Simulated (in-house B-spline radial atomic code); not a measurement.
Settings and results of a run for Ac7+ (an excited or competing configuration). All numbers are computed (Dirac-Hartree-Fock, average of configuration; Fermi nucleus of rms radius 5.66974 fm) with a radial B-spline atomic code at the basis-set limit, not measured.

Command:
```bash
python run_scf.py task.json out
```
Settings (nuclear radius in fm, mass in u):
```
Z                89
configuration    [Kr] 4d9 4f14 5s2 5p6 5d10 5f1 6s2 6p2
hamiltonian      dirac
method           hf
spin_polarised   False
nucleus          fermi
rms_radius       5.66974
atomic_mass      227.02775
speed_of_light   137.035999084
```

Output (hartree, bohr):
```
 radial grid: 68 intervals, B-splines of order 8, outer radius 24.9351 bohr

 iter        energy (Eh)    residual
    1      -25711.310243    1.44e+00
    2      -25724.238059    4.20e-01
    3      -25726.880678    1.13e-01
    4      -25727.059718    4.04e-02
    5      -25727.080513    1.14e-02
    6      -25727.082454    3.86e-03
    7      -25727.082632    3.90e-04
    8      -25727.082633    4.23e-05
    9      -25727.082633    1.18e-06
   10      -25727.082633    1.84e-07

 total energy                    -25727.08263
 kinetic                           30937.8423
 electron-nucleus                 -65603.7490
 electron-electron                  8938.8241

 first-order corrections (not in the total)
   Gaunt                            37.1898
   retardation                      -3.9298
   frequency dependence             -0.8514
   self-energy                      29.4061
   Uehling                          -6.9798
   Wichmann-Kroll                    0.3573
   recoil                            0.0360

 orbital      occ     eigenvalue          <r>       <r^2>       <1/r>     <1/r^2>       r_max    small
 1s1/2      2.000     -3955.3939    0.0143322 0.000287323     115.579     35607.8    0.008619  1.18e-01
 2s1/2      2.000      -739.5375    0.0594252  0.00425305     29.0325     5496.52     0.05101  2.76e-02
 2p1/2      2.000      -711.4337    0.0483911  0.00295834     28.9418     1743.63     0.03677  2.77e-02
 2p3/2      4.000      -591.8392    0.0581698   0.0041241     21.9213     659.272     0.04529  2.37e-02
 3s1/2      2.000      -190.3311     0.154389   0.0274359     10.6128     1290.41      0.1436  9.46e-03
 3p1/2      2.000      -177.6276     0.145473   0.0247873     10.5079     422.591      0.1334  9.39e-03
 3p3/2      4.000      -150.0009     0.163037   0.0309139     8.66515     162.739      0.1503  8.25e-03
 3d3/2      4.000      -129.7994      0.14125   0.0234307     8.54143      91.845      0.1161  8.09e-03
 3d5/2      6.000      -124.1440     0.146505   0.0250797     8.15621     81.9803      0.1207  7.80e-03
 4s1/2      2.000       -51.6434     0.336429    0.127806     4.53792     345.611      0.3204  3.37e-03
 4p1/2      2.000       -45.9074     0.335635    0.128211     4.42691     112.078       0.317  3.27e-03
 4p3/2      4.000       -38.6950     0.369577    0.155144      3.8153     44.1995      0.3493  2.87e-03
 4d3/2      3.600       -29.5912     0.369901    0.158075     3.61765     23.8103      0.3386  2.64e-03
 4d5/2      5.400       -28.2402     0.380552    0.167094      3.4841     21.2898      0.3483  2.53e-03
 4f5/2      6.000       -16.1362     0.371056     0.16139      3.2095     12.5129      0.2989  2.19e-03
 4f7/2      8.000       -15.7979      0.37626    0.165791     3.15975     12.0884      0.3032  2.15e-03
 5s1/2      2.000       -14.0471     0.710918    0.564188     1.97902     83.8228      0.6718  1.03e-03
 5p1/2      2.000       -11.7764     0.742964    0.619016     1.86932      25.902      0.6938  9.41e-04
 5p3/2      4.000       -10.1110     0.815336    0.744896     1.65186     10.4341      0.7606  8.10e-04
 5d3/2      4.000        -6.6503     0.911277    0.942074     1.46166     5.17097      0.8277  6.69e-04
 5d5/2      6.000        -6.3972     0.937982    0.997575     1.41161     4.61963      0.8514  6.35e-04
 5f5/2      0.429        -3.0123      1.31141     1.99204    0.974107     1.62002       1.093  3.18e-04
 5f7/2      0.571        -2.9903      1.32716     2.03814    0.960457     1.56436       1.108  3.10e-04
 6s1/2      2.000        -4.4473      1.50108     2.50005    0.884479     19.2418       1.415  2.83e-04
 6p1/2      0.667        -3.7878      1.62605     2.93723    0.810182     5.67505       1.526  2.45e-04
 6p3/2      1.333        -3.4403      1.76953      3.4716    0.731046      2.3616       1.668  2.10e-04
```

Run time, properties included: 1.6 s on 1 thread of Arm Neoverse V2 (shared host).

For the Dirac Hamiltonian the kinetic term is c α·p + (β - 1)c².
